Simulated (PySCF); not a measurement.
Unknown compound

Molecular formula: C10H13N. Simulated spectra:

1H NMR (600 MHz, computed): δ 7.13 (ddq, J = 9.1, 8.1, 1.1 Hz, 1H), 7.01 (dq, J = 8.2, 1.3 Hz, 1H), 6.73 (t, J = 8.2 Hz, 1H), 6.35 (d, J = 9.1 Hz, 1H), 3.03 (m, 2H), 2.76 (s, 3H), 2.69 (m, 2H), 1.81 (m, 2H).

13C{1H} NMR (computed): δ 148.9 (C), 134.5 (CH), 133.0 (CH), 123.8 (C), 121.0 (CH), 113.8 (CH), 52.7 (CH2), 39.2 (CH3), 30.3 (CH2), 24.4 (CH2).

- couplings computed with B3LYP/pcJ-1 (without the spin–dipole term)
- NMR shieldings at PBE0/pcSseg-1/GIAO
- geometry from PBE0-D3(BJ)/def2-SVP
- code: PySCF
- one averaged value for each set of equivalent atoms, isolated molecule, single conformer, non-relativistic

δ = σ(ref) − σ, references computed at the same level: 1H (σ = 31.27 ppm) and 13C (σ = 184.41 ppm) against TMS.

Deduce the structure.

Results:


- Rings plus π bonds: 5 (2 rings in the answer).
- 10 carbon signals for 10 carbons: no two carbons are equivalent.
- Carbon types of the structure: 2 × C, 4 × CH, 3 × CH2, 1 × CH3, which accounts for all hydrogens.
- δC 148.9: aromatic carbon bearing nitrogen; the electronegative substituent deshields the carbon that carries it.
- δC 134.5, 133.0, 121.0, 113.8: aromatic CH.
- δC 123.8: substituted aromatic carbon.
- δC 39.2: methyl carbon bonded to N; the inductive effect lowers its shielding.
- δC 30.3: sp3 CH2 on an aromatic ring; saturated and bonded to C and H only.
- δH 7.13, 7.01, 6.73, 6.35: hydrogen on an aromatic CH.
- δH 3.03: hydrogen on an sp3 CH2 bonded to N; its carbon carries N, an electronegative neighbour.
- The protons at 7.13 and 6.35 share a coupling of 9.1 Hz (vicinal, an ortho-type coupling).
- The protons at 7.01 and 6.73 share a coupling of 8.2 Hz (vicinal, an ortho-type coupling).
- The protons at 6.73 and 7.13 share a coupling of 8.1 Hz (vicinal, an ortho-type coupling).

Structure: SMILES CN1CCCc2ccccc21.

The data come from this structure; uniqueness wasn't tested.

Multiplet labels drop couplings under 1 Hz and merge nearly equal ones. Couplings among chemically equivalent protons are left out too, so labels in AA′BB′ or AA′XX′ sets are apparent multiplicities. Unscaled 3J(H,H) at this level run about 10 % above measured values. Shifts are as computed. Against solution values, carbons near 30 ppm lie about +2 ppm off and those near 130 ppm about +5 ppm. Of 1211 compounds with measured shifts, 218 miss one by over three times the rms of a fit or turn the order of signals round; such compounds aren't used in these exercises.

Wall time of the runs with 24 atoms in the input: PBE0/pcSseg-1 NMR shielding, 77 s; B3LYP/pcJ-1 indirect spin-spin coupling, 3.7 min. They ran on 2 threads of AMD EPYC. This isn't a like-for-like benchmark. The hosts were shared with other jobs, which can slow a run.
